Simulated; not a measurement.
The fermium ion Fm+, configuration [Rn] 5f12 7s1. Calculated with a radial shooting solver on a logarithmic mesh with Libxc functionals: Dirac Kohn-Sham, BLYP, spin-unpolarised, spherical densities, finite nucleus; open shells are shared between the two j in proportion to 2j + 1; Fermi nuclear charge, rms radius 5.89 fm (estimated from 0.836 A^(1/3) + 0.57 fm).

Normalised radial functions P(r) = r R(r) (large component), r in bohr:

```
   r/bohr * 6p3/2, o 7s1/2 (the largest magnitude, 0.806, reaches the edge; | marks zero, & curves that meet)
0.0009413                             *o
 0.001521                             *o
 0.002458                             *o
 0.003941                             |*o
 0.006369                             |&
  0.01029                             |o *
   0.0165                            o|   *
  0.02667                           o |     *
  0.04275                           o |   *
   0.0691                         *   | o
   0.1117                      *      |  o
    0.179                          o  |   *
   0.2893                            o|       *
   0.4675                *            |     o
   0.7496                        o*   |
    1.211                      o      |                          *
    1.942                             |          o             *
    3.138                             |       *            o
    5.072                             |*         o
    8.131                             * o
```

6p3/2: eigenvalue -28.383 eV, 4 radial nodes at r = 0.0561, 0.157, 0.355, 0.789 bohr, <r> = 1.69 bohr, 90 % of the charge inside 2.47 bohr. 7s1/2: eigenvalue -9.637 eV, 6 radial nodes at r = 0.0131, 0.0552, 0.142, 0.310, 0.647, 1.50 bohr, <r> = 3.49 bohr, 90 % of the charge inside 5.08 bohr.

The run behind this took 0.21 s of wall time on one thread (processor not recorded).
